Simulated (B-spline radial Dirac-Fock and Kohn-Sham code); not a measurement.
In the model described below, a K (1s) vacancy in mendelevium as Md⁴⁺, configuration [Rn] 5f11, lives for 0.0049 fs, which corresponds to a natural width of 134 eV. Out of 1000 such holes, about 982 decay by emitting a photon and the rest by ordinary Auger emission. The strongest X-ray line is Kα1 (K-L3) at 124165.6 eV, with 47 % of the radiative rate. The strongest electron group is K-L1L2 near 89254 eV, with 19 % of the non-radiative rate.

The computed values come from a radial B-spline solver: independent-particle radiative and Coulomb Auger rates from relativistic LDA hole-state orbitals, with Dirac-Fock energies.
